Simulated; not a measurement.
Bk60+, configuration [Kr] 4d1. Method: scalar-relativistic Kohn-Sham, OLYP, spin-polarised, spherical densities, point nucleus; open shells are filled with parallel spins first (spin-orbit coupling, left out, can overturn this in heavy ions); computed with a radial shooting solver on a logarithmic mesh with Libxc functionals.

Local quantities along the radius. ELF = 1/(1 + alpha^2) is the electron localisation function; alpha = (tau - tau_W)/tau_unif compares the Pauli kinetic energy density with that of the uniform gas (summed over spins); r v_xc is r times the local exchange-correlation potential of spin up (hartree bohr). tau is taken from the large components.

r (bohr)    ELF    alpha   r v_xc
0.001097  1.000  0.02112  -0.1661
0.001417  0.999  0.02487  -0.1919
0.001816  0.999  0.03009  -0.2237
0.002327  0.999  0.03784  -0.2613
0.003006  0.997  0.05042  -0.3052
0.003852  0.995  0.07068  -0.3511
0.004976  0.988   0.1079  -0.3995
0.006377  0.970   0.1767  -0.4436
0.008171  0.910   0.3143  -0.4788
0.01056   0.734   0.6013  -0.4988
0.01353   0.471    1.059  -0.5036
0.01747   0.338    1.400  -0.5411
0.02239   0.429    1.154  -0.6464
0.02869   0.645   0.7424  -0.7638
0.03706   0.758   0.5657  -0.8731
0.0475    0.668   0.7058  -0.9244
0.06135   0.385    1.263  -0.9065
0.07862   0.372    1.298   -1.004
0.1007    0.663   0.7126   -1.167
0.1301    0.759   0.5629   -1.263
0.1668    0.462    1.079   -1.114
0.2154    0.247    1.744   -1.011
0.2761    0.704   0.6480   -1.176
0.3538    0.813   0.4796   -1.075
0.457     0.461    1.082  -0.4652
0.5856    0.032    5.516  -0.7078
0.7564    0.000    74.79   -2.353

On this mesh the ELF has minima near r = 0.017, 0.069, 0.22 bohr, which separate the shells, and maxima near 0.037 (0.76), 0.13 (0.76), 0.31 (0.82).

Self-consistent cycle (total energy in hartree, residual of the potential): 1: -29008.75391, 2e+02; 2: -29091.43666, 1e+02; 3: -29150.11703, 1e+00; 4: -29150.49232, 9e-01; 5: -29150.37205, 9e-03; 6: -29150.37312, 4e-04; 7: -29150.37316, 1e-04; 8: -29150.37316, 5e-05; 9: -29150.37316, 2e-05; 10: -29150.37316, 1e-05; 11: -29150.37316, 2e-06; 12: -29150.37316, 1e-08.

The calculation behind this took 0.28 s on one thread (processor not recorded).
